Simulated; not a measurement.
`F[CH2][GaH][I]` → `[CH]F` + `[GaH2][I]`  (formal loss of a carbene)

Calculated with an electronic-structure code (gas phase, PBE0-D4/def2-TZVP geometries, no zero-point term in ΔE). CCSD(T)/CBS is the MP2 limit (def2-TZVPP, def2-QZVPP) plus CCSD(T) − MP2 in def2-TZVPP, frozen cores. This one scheme is used for every species. DFT in def2-TZVPP. B3LYP here is the variant with VWN-RPA as its local correlation; programs differ in this. def2 core potentials past Kr. For Ga, I outer-core shells are correlated without core-valence functions, which leaves a few kJ/mol of doubt a bond. Scalar relativity is left out up to krypton. Each species was taken in one conformer, which may not be the lowest.

`F[CH2][GaH][I]`:

Cartesian coordinates in Å:
```
F -1.332 -0.317 1.504
C -0.460 -0.683 0.489
Ga 0.369 0.899 -0.373
I 1.946 0.292 -2.213
H -1.012 -1.270 -0.253
H 0.316 -1.332 0.910
H 0.173 2.412 -0.063
```

`[CH]F`:

Z-matrix (Å, degrees):
```
C
F 1 1.301
H 1 1.126 2 102.3
```

`[GaH2][I]`:

```xyz
4

Ga   -0.202   -0.167   -0.106
I     1.581    1.303    0.825
H    -0.221   -0.315   -1.656
H    -1.157   -0.821    0.937
```

CCSD(T)/CBS gives +378.5 kJ/mol.

(1) Another level gave +372.2 kJ/mol. Which?
A. PBE0/def2-TZVPP
B. ωB97M-V/def2-TZVPP
C. CCSD/def2-TZVPP
D. B3LYP-D4/def2-TZVPP

Largest T1 diagnostic among the species: 0.018.

Answers

(1) B. ωB97M-V 372.2, PBE0 393.5, CCSD/def2-TZVPP 366.0, B3LYP-D4 377.0 kJ/mol.

Leaving LDA and LC-ωPBE aside and taking each functional with its dispersion term where it has one, the values, not all of them listed here, spread over 30.7 kJ/mol, from BLYP-D4 to r2SCAN0-D4. LDA lies +49.8 kJ/mol from PBE without D4. From BLYP to BHLYP (50 % exact exchange), in def2-TZVPP and without D4, ΔE moves by +14.5 kJ/mol.

CCSD(T)/CBS has its own doubt, a few kJ/mol and more with outer-core shells, so smaller differences from it don't rank the levels.

Wall times of runs on species here (3 to 7 atoms): BLYP-D4/def2-TZVPP single point (3 runs), 0.61 to 1.7 s each on 2 to 4 threads; B3LYP-D4/def2-TZVPP single point (3 runs), 0.76 to 3.6 s each on 2 to 4 threads; CCSD(T)/def2-QZVPP single point, 8.5 s on 2 threads; PBE0-D4/def2-TZVP vibrational analysis (3 runs), 5.5 to 93 s each on 2 to 4 threads. The processor was Arm Neoverse V1 (where recorded). Some hosts were shared with other jobs. The program was a development build.
